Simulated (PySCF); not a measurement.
A series of related molecules.

All values: PBE0/pcSseg-1 (PySCF) at GFN2-xTB geometries, gas phase, one conformer each.

Problem. Rank by dipole moment, highest first.
A. `[N:1]#[C:2][SiH2:3][CH2:4][CH2:5][NH:6][SiH2:7][SH:8]` with C2–Si3–C4–C5 42°, Si3–C4–C5–N6 48°, C4–C5–N6–Si7 -151°, C5–N6–Si7–S8 175°, N6–Si7–S8–H -68°
B. `[CH:1]#[C:2][SiH2:3][NH:4][CH2:5][CH2:6][SiH2:7][C:8]#[N:9]` with C2–Si3–N4–C5 67°, Si3–N4–C5–C6 -72°, N4–C5–C6–Si7 -56°, C5–C6–Si7–C8 -172°
C. `[CH3:1][SiH2:2][NH:3][CH2:4][CH2:5][SiH2:6][C:7]#[N:8]` with C1–Si2–N3–C4 -170°, Si2–N3–C4–C5 -38°, N3–C4–C5–Si6 -177°, C4–C5–Si6–C7 179°
D. `[N:1]#[C:2][SiH2:3][CH2:4][CH2:5][NH:6][SiH2:7][F:8]` with C2–Si3–C4–C5 55°, Si3–C4–C5–N6 58°, C4–C5–N6–Si7 -133°, C5–N6–Si7–F8 178°

Solution. C (4.95 D), A (4.69 D), D (4.17 D), B (3.36 D).

Problem. Rank by the lowest Hirshfeld charge on any atom, lowest value first.
A. `N#C[SiH2]CCN[SiH2]N`
B. `CC#C[SiH2]NCC[SiH2]C#N`
C. `N#C[SiH2]CCN[SiH2]P`

Solution. A (-0.313 e), C (-0.243 e), B (-0.229 e).

Problem. Rank by the lowest IAO charge on any atom, highest value first.
A. `C#C[SiH2]NCC[SiH2]C#N`
B. `C[SiH2]NCC[SiH2]C#N`
C. `N#C[SiH2]CCN[SiH2]O`
D. `N#C[SiH2]CCN[SiH2]S`
E. `N#C[SiH2]CCN[SiH2]N`

Solution. A (-0.667 e), D (-0.687 e), B (-0.721 e), C (-0.789 e), E (-0.848 e).

All values together:

```tsv
SMILES	change	formula	μ (D)	HOMO (eV)	LUMO (eV)	lowest IAO charge (e)	highest IAO charge (e)	lowest Hirshfeld charge (e)	highest Hirshfeld charge (e)
N#C[SiH2]CCN[SiH3]	parent	C3H10N2Si2	3.45	-7.10	-0.46	-0.673 (N)	+0.744 (Si)	-0.239 (N)	+0.386 (Si)
N#C[SiH2]CCN[SiH2]F	H on Si replaced by F	C3H9FN2Si2	4.17	-7.31	-0.39	-0.707 (N)	+1.214 (Si)	-0.241 (N)	+0.455 (Si)
C[SiH2]NCC[SiH2]C#N	H on Si replaced by CH3	C4H12N2Si2	4.95	-6.90	-0.36	-0.721 (C)	+0.891 (Si)	-0.245 (N)	+0.398 (Si)
C#C[SiH2]NCC[SiH2]C#N	H on Si replaced by ethynyl	C5H10N2Si2	3.36	-7.41	-0.56	-0.667 (N)	+0.895 (Si)	-0.237 (N)	+0.390 (Si)
N#C[SiH2]CCN[SiH2]N	H on Si replaced by NH2	C3H11N3Si2	4.80	-7.20	-0.25	-0.848 (N)	+1.003 (Si)	-0.313 (N)	+0.388 (Si)
N#C[SiH2]CCN[SiH2]S	H on Si replaced by SH	C3H10N2SSi2	4.69	-7.37	-0.38	-0.687 (N)	+0.826 (Si)	-0.233 (N)	+0.379 (Si)
N#C[SiH2]CCN[SiH2]P	H on Si replaced by PH2	C3H11N2PSi2	4.28	-7.27	-0.38	-0.673 (N)	+0.743 (Si)	-0.243 (N)	+0.383 (Si)
CC#C[SiH2]NCC[SiH2]C#N	H on Si replaced by propynyl	C6H12N2Si2	4.98	-7.25	-0.15	-0.679 (N)	+0.913 (Si)	-0.229 (N)	+0.381 (Si)
N#C[SiH2]CCN[SiH2]O	H on Si replaced by OH	C3H10N2OSi2	4.32	-7.38	-0.30	-0.789 (O)	+1.122 (Si)	-0.310 (O)	+0.421 (Si)
```

Conformers: `[N:1]#[C:2][SiH2:3][CH2:4][CH2:5][NH:6][SiH3:7]` with C2–Si3–C4–C5 46°, Si3–C4–C5–N6 56°, C4–C5–N6–Si7 73°; `[N:1]#[C:2][SiH2:3][CH2:4][CH2:5][NH:6][SiH2:7][F:8]` with C2–Si3–C4–C5 55°, Si3–C4–C5–N6 58°, C4–C5–N6–Si7 -133°, C5–N6–Si7–F8 178°; `[CH3:1][SiH2:2][NH:3][CH2:4][CH2:5][SiH2:6][C:7]#[N:8]` with C1–Si2–N3–C4 -170°, Si2–N3–C4–C5 -38°, N3–C4–C5–Si6 -177°, C4–C5–Si6–C7 179°; `[CH:1]#[C:2][SiH2:3][NH:4][CH2:5][CH2:6][SiH2:7][C:8]#[N:9]` with C2–Si3–N4–C5 67°, Si3–N4–C5–C6 -72°, N4–C5–C6–Si7 -56°, C5–C6–Si7–C8 -172°; `[N:1]#[C:2][SiH2:3][CH2:4][CH2:5][NH:6][SiH2:7][NH2:8]` with C2–Si3–C4–C5 168°, Si3–C4–C5–N6 55°, C4–C5–N6–Si7 74°, C5–N6–Si7–N8 52°, N6–Si7–N8–H -177° and 48°; `[N:1]#[C:2][SiH2:3][CH2:4][CH2:5][NH:6][SiH2:7][SH:8]` with C2–Si3–C4–C5 42°, Si3–C4–C5–N6 48°, C4–C5–N6–Si7 -151°, C5–N6–Si7–S8 175°, N6–Si7–S8–H -68°; `[N:1]#[C:2][SiH2:3][CH2:4][CH2:5][NH:6][SiH2:7][PH2:8]` with C2–Si3–C4–C5 -170°, Si3–C4–C5–N6 -57°, C4–C5–N6–Si7 -74°, C5–N6–Si7–P8 -35°, N6–Si7–P8–H -72° and -165°; `[CH3:1][C:2]#[C:3][SiH2:4][NH:5][CH2:6][CH2:7][SiH2:8][C:9]#[N:10]` with C3–Si4–N5–C6 174°, Si4–N5–C6–C7 -149°, N5–C6–C7–Si8 49°, C6–C7–Si8–C9 171°; `[N:1]#[C:2][SiH2:3][CH2:4][CH2:5][NH:6][SiH2:7][OH:8]` with C2–Si3–C4–C5 41°, Si3–C4–C5–N6 41°, C4–C5–N6–Si7 -156°, C5–N6–Si7–O8 173°, N6–Si7–O8–H -61°.

Problem. Give the shifts from the parent, `N#C[SiH2]CCN[SiH3]`.

Solution. 
```csv
SMILES,change in μ (D),change in HOMO (eV),change in LUMO (eV)
N#C[SiH2]CCN[SiH2]F,+0.72,-0.21,+0.07
C[SiH2]NCC[SiH2]C#N,+1.50,+0.20,+0.10
C#C[SiH2]NCC[SiH2]C#N,-0.09,-0.31,-0.10
N#C[SiH2]CCN[SiH2]N,+1.35,-0.10,+0.21
N#C[SiH2]CCN[SiH2]S,+1.24,-0.27,+0.08
N#C[SiH2]CCN[SiH2]P,+0.83,-0.17,+0.08
CC#C[SiH2]NCC[SiH2]C#N,+1.53,-0.15,+0.31
N#C[SiH2]CCN[SiH2]O,+0.87,-0.28,+0.16
```

Timing: 9 timed runs behind this (PBE0/pcSseg-1 NMR shielding; inputs of 17 to 22 atoms) took 34 to 61 s of wall time each (median 41 s), on one thread of Arm Neoverse V2. The hosts were shared with other jobs.
